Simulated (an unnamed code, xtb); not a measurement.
Breaking the B1–I3 bond in BHI2 (SMILES IBI) (multiplicity 1 held, fragments rigid). Energies count from the point at 2.114 Å.
Geometry at that point (charge 0, multiplicity 1):
```
atom    x (Å)    y (Å)    z (Å)
----  -------  -------  -------
B     -0.7042  -0.4270  -0.4638
H     -1.5832  -0.9600  -1.0428
I     -0.4043   1.6431  -0.7670
I      0.5006  -1.5847   0.8305
```

| level | energy at R = 6.763 Å (kcal/mol) | cost |
|---|---|---|
| GFN2-xTB | 92.89 | - |
| R-HF/def2-TZVPP | 146.27 | - |
| R-PBE/def2-TZVPP | 100.96 | ×1 |
| U-PBE/def2-TZVPP | 88.24 | - |
| R-r2SCAN/def2-TZVPP | 107.64 | ×3 |
| U-r2SCAN/def2-TZVPP | 86.87 | - |
| R-B3LYP/def2-TZVPP | 107.30 | ×0.8 |
| R-wB97X-V/def2-TZVPP | 145.22 | ×2 |
| R-MP2/def2-TZVPP | 109.39 | - |
| U-MP2/def2-TZVPP | 91.40 | - |
| R-SCS-MP2/def2-TZVPP | 101.39 | - |
| U-SCS-MP2/def2-TZVPP | 88.71 | - |
| R-CCSD/def2-TZVPP | 107.91 | - |
| U-CCSD/def2-TZVPP | 84.18 | - |
| R-CCSD(T)/def2-TZVPP | 28.87 | ×5 |
| U-CCSD(T)/def2-TZVPP | 87.18 | - |
| CASSCF(6,4)/def2-TZVPP | 72.06 | - |
| SC-NEVPT2 on CASSCF(6,4)/def2-TZVPP | 89.09 | - |
| FIC-NEVPT4(SD) on CASSCF(6,4)/def2-TZVPP | 86.74 | - |
| FIC-MRCISD+Q on CASSCF(6,4)/def2-TZVPP | 86.14 | - |

The rows run from 28.87 (R-CCSD(T)/def2-TZVPP) to 146.27 kcal/mol (R-HF/def2-TZVPP). In def2-TZVPP the value moves R-HF 146.27, R-MP2 109.39, R-CCSD 107.91, R-CCSD(T) 28.87, a shift of -117.40 from R-HF to R-CCSD(T). At this distance restricted coupled cluster fails, and neither value is the bond's true energy: R-CCSD (107.91) ends too high and R-CCSD(T) (28.87) collapses far too low, against 87.18 from U-CCSD(T) and 86.14 from FIC-MRCISD+Q. The 4 R-functionals in def2-TZVPP without D3 or D4 span 44.25, from R-PBE to R-wB97X-V.

Restricted levels (R-, RO-) in cc, def2 and unpolarised 6-31G sets keep to the state of the molecule at rest. U- levels take the lowest unrestricted solution at each point, which mixes spins at long bonds. Active spaces are followed from a long bond inwards. Curves can end on different states.

Correlated levels freeze the cores. Filled d and f shells under p-block atoms count as core.

Doubts at one or more of the structures used: a restricted determinant that unrestricted orbitals would lower (R-HF/def2-TZVPP, R-PBE/def2-TZVPP, R-r2SCAN/def2-TZVPP, R-B3LYP/def2-TZVPP, R-wB97X-V/def2-TZVPP, R-MP2/def2-TZVPP, R-SCS-MP2/def2-TZVPP, R-CCSD/def2-TZVPP, R-CCSD(T)/def2-TZVPP); a spin-contaminated determinant (U-PBE/def2-TZVPP, U-r2SCAN/def2-TZVPP, U-MP2/def2-TZVPP, U-SCS-MP2/def2-TZVPP, U-CCSD/def2-TZVPP, U-CCSD(T)/def2-TZVPP); other coupled-cluster roots lie near (R-CCSD/def2-TZVPP, R-CCSD(T)/def2-TZVPP); T1 above 0.05 (R-CCSD/def2-TZVPP, R-CCSD(T)/def2-TZVPP); active orbitals that take no part (CASSCF(6,4)/def2-TZVPP, SC-NEVPT2 on CASSCF(6,4)/def2-TZVPP, FIC-NEVPT4(SD) on CASSCF(6,4)/def2-TZVPP, FIC-MRCISD+Q on CASSCF(6,4)/def2-TZVPP).

The values were computed with the unnamed code (Gaussian orbitals); xtb for the GFN methods.  In def2 rows elements past Kr take small-core potentials, without spin–orbit coupling. The GFN methods have no spin term and hold the electronic entropy of 300 K.

Costs are rough ratios of core time to R-PBE/def2-TZVPP (about 6 s over the structures, on one shared machine); a dash marks a level with no comparable run of its own.

The unnamed code is a quantum-chemistry and plane-wave program.
